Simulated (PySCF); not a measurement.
Species: C2H10N2Si.
Structure used (PBE0-D3(BJ)/def2-SVP), in Å, numbered top down from 1:
```
atom  x, y, z in Å
C1    -2.258   -0.445   -0.380
C2    -1.236    0.644   -0.084
N3     0.073    0.411   -0.650
Si4    1.394   -0.386    0.124
N5     2.857    0.254   -0.527
H6    -3.240   -0.205    0.059
H7    -1.929   -1.414    0.027
H8    -2.397   -0.572   -1.466
H9    -1.122    0.752    1.008
H10   -1.626    1.617   -0.439
H11    0.098    0.467   -1.663
H12    1.118   -0.176    1.586
H13    1.543   -1.866   -0.088
H14    3.689   -0.321   -0.570
H15    3.084    1.238   -0.441
```

Jobs on this species (15 atoms, 50 electrons) with PySCF (density fitting). Hardware of each: one thread, Arm Neoverse V1 (aarch64), on a shared host. Other jobs ran on the host; a repeat could differ by tens of per cent or more. Peak memory is the resident size of the whole Python process, interpreter and libraries included.

```tsv
level and settings	work	basis functions	SCF cycles	wall time	peak memory
delta-SCF UKS B3LYP, pcX-2 on the ionised atom, pcseg-1 elsewhere, spin-free X2C	ΔSCF core ionisation, 6 holes	166	?	?	?
delta-SCF UKS SCAN, def2-TZVP on the ionised atom, pcseg-1 elsewhere, spin-free X2C	ΔSCF core ionisation, 6 holes	143	?	?	?
delta-SCF UKS SCAN, pcX-1 on the ionised atom, pcseg-1 elsewhere, spin-free X2C	ΔSCF core ionisation, 6 holes	146	?	?	?
PBE0-D3(BJ)/def2-SVP, grid level 1	geometry optimisation from a GFN2-xTB start shaken at random	124	57	52 s	0.52 GiB
delta-SCF UKS HF, pcX-2 on the ionised atom, pcseg-1 elsewhere, spin-free X2C	ΔSCF core ionisation, 6 holes	166	78	30 s	0.61 GiB
delta-SCF UKS SCAN, pcX-2 on the ionised atom, pcseg-1 elsewhere, non-relativistic	ΔSCF core ionisation, 6 holes	166	90	44 s	0.59 GiB
delta-SCF UKS SCAN, pcX-2 on the ionised atom, pcseg-1 elsewhere, spin-free X2C	ΔSCF core ionisation, 6 holes	166	90	45 s	0.60 GiB
delta-SCF UKS PBE0, pcX-2 on the ionised atom, pcseg-1 elsewhere, spin-free X2C	ΔSCF core ionisation, 6 holes	166	83	52 s	0.63 GiB
delta-SCF UKS PBE, pcX-2 on the ionised atom, pcseg-1 elsewhere, spin-free X2C	ΔSCF core ionisation, 6 holes	166	92	29 s	0.66 GiB
```

Problem. Fill in the missing figures.

Solution. 
- delta-SCF UKS B3LYP, pcX-2 on the ionised atom, pcseg-1 elsewhere, spin-free X2C; ΔSCF core ionisation, 6 holes: 54 s, 0.71 GiB, 84 SCF cycles
- delta-SCF UKS SCAN, def2-TZVP on the ionised atom, pcseg-1 elsewhere, spin-free X2C; ΔSCF core ionisation, 6 holes: 44 s, 0.51 GiB, 89 SCF cycles
- delta-SCF UKS SCAN, pcX-1 on the ionised atom, pcseg-1 elsewhere, spin-free X2C; ΔSCF core ionisation, 6 holes: 39 s, 0.51 GiB, 91 SCF cycles

Problem. What do all jobs in the table cost together?

Solution. About 6.5 min; the longest takes about 14 % of that, and about 1.9 times as long as the shortest.
